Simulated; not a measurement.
Reactions of CH$_{9}$BSSi$_{2}$, SMILES `B[SiH2]CS[SiH3]`.

Program: an electronic-structure code. Geometries: PBE0-D4/def2-TZVP. ΔE: electronic, gas phase. CCSD(T)/CBS adds triple-zeta CCSD(T) − MP2 to the extrapolated MP2 energy (def2 sets, frozen cores). This one scheme is used for every species. def2 core potentials past Kr. For Ge, Sn outer-core shells are correlated without core-valence functions, which leaves a few kJ/mol of doubt a bond. Scalar relativity is left out up to krypton. One conformer a species, not always the lowest. Close contacts that the SMILES don't draw, and that count in the energies: Cl···B 2.15 Å in `BC(F)Cl`; S···Al 2.52 Å in `[AlH2][SiH2]CS[SiH3]`; S···B 2.08 Å in `B[SiH2]SC#N`; Cl···B 2.28 Å in `B[SiH2][SiH2]Cl`.

```
                                                                             reaction  HF/CBS(def2) (kJ/mol)
                      `B[SiH2]CS[SiH3]` + `FC(Cl)Cl` → `BC(F)Cl` + `[SiH3]SC[SiH2]Cl`                   -192
        `B[SiH2]CS[SiH3]` + `B[SiH](O)[SiH3]` → `B[SiH]([SiH3])O[SiH3]` + `B[SiH2]CS`                    -77
          `B[SiH2]CS[SiH3]` + `CO[SiH2][AlH2]` → `B[SiH2]OC` + `[AlH2][SiH2]CS[SiH3]`                    -27
            `B[SiH2]CS[SiH3]` + `N#C[S][GeH3]` → `B[SiH2]SC#N` + `[SiH3]S[CH2][GeH3]`                     48
                `B[SiH2]CS[SiH3]` + `C=N[SiH2]Cl` → `B[SiH2][SiH2]Cl` + `C=NCS[SiH3]`                    142
                                      `B[SiH2]CS[SiH3]` + H₂ → `B[SiH2]C` + `[SiH3]S`                   -111
`B[SiH2]CS[SiH3]` + `[NH2][SnH]([OH])[F]` → `[BH2][SnH]([OH])[F]` + `N[SiH2]CS[SiH3]`                    -74
                                   `B[SiH2]CS[SiH3]` + HCl → `B[SiH2]Cl` + `CS[SiH3]`                   -126
                        `B[SiH2]CS[SiH3]` + `NB1OC1F` → `N[SiH2]CS[SiH3]` + `BB1OC1F`                     24
```

Question: Give the CCSD(T)/CBS values in the same order. (Estimate.)

Answer: The calculation gave: -202, -50, -51, -13, 90, -78, -62, -102, 25 kJ/mol.

Largest T1 diagnostic: 0.016, for `BB1OC1F`.

Wall-clock times of runs on species here (2 to 14 atoms): PBE0-D4/def2-TZVP relaxation (27 runs), 0.15 s to 2.6 min each on 2 to 4 threads, plus one NVIDIA H100 GPU for one of the runs; PBE0-D4/def2-TZVP vibrational analysis (23 runs), 0.15 s to 3.8 min each on 2 to 4 threads. They ran on various AMD EPYC, Arm Neoverse and Intel Xeon processors (where recorded). Some hosts and some GPUs were shared, so the times are rough. The program was a development build.
